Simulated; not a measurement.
Cost and result for the atomization energy of CH$_{3}$AlOS, SMILES `[AlH2][O]C=S` (7 atoms, 6 bonds).

Total charge 0; spin multiplicity 1. Geometry: relaxed with PBE0-D4/def2-TZVP. It is one conformer, not always the lowest. Program: an electronic-structure code. All runs use 2 threads of an AMD EPYC 9R45 on a shared host. Times are those of one run each, without the atoms' runs, and a repeat can differ threefold. Electronic energies, without spin–orbit coupling; frozen cores. CCSD(T)/CBS adds CCSD(T) − MP2 in def2-TZVPP to the MP2 limit, and its time is that of the two runs behind it. T1 = 0.018. HSE06 is the plane-wave form, built on full-range PBE exchange.

CCSD(T)/CBS is a level of theory with its own doubt, some kJ/mol a heavy atom from the limit and from the frozen cores, so smaller differences don't rank the functionals.

```
                          level  functions  wall time
         LDA (SPW92)/def2-TZVPP        188      0.5 s
           revPBE-D4/def2-TZVPP        188      0.8 s
               CCSD(T)/def2-SVP         79      0.8 s
PBE-D4/def2-TZVPP (with forces)        188     0.95 s
             PBE0-D4/def2-TZVPP        188      1.1 s
            HSE06-D4/def2-TZVPP        188      1.1 s
            BHLYP-D4/def2-TZVPP        188      1.1 s
          r2SCANh-D4/def2-TZVPP        188      1.6 s
              B2PLYP/def2-TZVPP        188      1.8 s
              B97M-V/def2-TZVPP        188      2.8 s
                 MP2/def2-QZVPP        344      5.5 s
             CCSD(T)/def2-TZVPP        188       13 s
              CCSD(T)/CBS(def2)          –       18 s
```

Problem. What atomization energy does each give, and how far from CCSD(T)/CBS? (Estimate.)

Solution. Computed: 
| level | atomization (kJ/mol) | difference from CCSD(T)/CBS | per bond |
| --- | --- | --- | --- |
| LDA (SPW92)/def2-TZVPP | 2779.0 | 383.2 | 63.9 |
| revPBE-D4/def2-TZVPP | 2383.8 | -12.0 | -2.0 |
| CCSD(T)/def2-SVP | 2238.5 | -157.3 | -26.2 |
| PBE-D4/def2-TZVPP (with forces) | 2450.5 | 54.7 | 9.1 |
| PBE0-D4/def2-TZVPP | 2380.7 | -15.1 | -2.5 |
| HSE06-D4/def2-TZVPP | 2383.0 | -12.8 | -2.1 |
| BHLYP-D4/def2-TZVPP | 2289.7 | -106.1 | -17.7 |
| r2SCANh-D4/def2-TZVPP | 2384.7 | -11.1 | -1.8 |
| B2PLYP/def2-TZVPP | 2366.5 | -29.3 | -4.9 |
| B97M-V/def2-TZVPP | 2433.4 | 37.6 | 6.3 |
| MP2/def2-QZVPP | 2430.2 | 34.4 | 5.7 |
| CCSD(T)/def2-TZVPP | 2320.0 | -75.8 | -12.6 |
| CCSD(T)/CBS(def2) | 2395.8 | 0.0 | 0.0 |

Leaving LDA and LC-ωPBE aside and taking each functional with its dispersion term where it has one, the values spread over 160.8 kJ/mol, from BHLYP-D4 to PBE-D4. LDA lies +342.0 kJ/mol from PBE without D4, its usual overbinding. In def2-TZVPP, CCSD(T) changes the Hartree–Fock value by +667.2 kJ/mol (the triples alone add +52.5 kJ/mol) and MP2 changes it by +731.8 kJ/mol; breaking electron pairs costs correlation energy, which Hartree–Fock lacks. From BLYP to BHLYP (50 % exact exchange), in def2-TZVPP and without D4, the atomization energy moves by −101.3 kJ/mol: exact exchange takes away binding that semilocal exchange gives to molecules.
